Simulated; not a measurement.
Values are calculated unless marked as measured or tabulated.
Q: These are the eigenvalues of the occupied orbitals of an atom or ion with whole-number occupations (eV). Level of theory: scalar-relativistic Kohn-Sham, r2SCAN, spin-polarised, spherical densities, finite nucleus; meta-GGA in the generalised Kohn-Sham scheme; Fermi nuclear charge, rms radius of each element as measured or else 0.836 A^(1/3) + 0.57 fm (a radial shooting solver on a logarithmic mesh with Libxc functionals).

| orbital | eigenvalue |
|---|---|
| 1s down | -130704.4 |
| 1s up | -130704.4 |
| 2s up | -26385.55 |
| 2s down | -26385.34 |
| 2p up | -21925.36 |
| 2p down | -21925.07 |
| 3s up | -8125.838 |
| 3s down | -8112.133 |
| 3p up | -6892.453 |
| 3p down | -6877.715 |
| 3d up | -5895.378 |
| 3d down | -5884.033 |
| 4s up | -3345.502 |
| 4s down | -3327.169 |
| 4p up | -2918.720 |
| 4p down | -2902.118 |
| 4d up | -2527.023 |
| 4d down | -2509.978 |
| 4f up | -2152.084 |

Which element is it, and in what charge state? The configuration may be excited. Open shells, if any, are filled with parallel spins first.

A: Z = 96, curium, charge +44: Cm44+ in [Kr] 4d10 4f6. The list shows which subshells hold electrons but not how many an open one holds; the 1s level, -4803.3 hartree, gives Z - s = 98.0 by -(Z - s)^2/2, which with screening and relativity narrows Z to a few neighbours, and the depths of the outer levels then fix element, charge and occupations together.

The calculation behind this needed 0.18 s (wall time) on one thread (processor not recorded).
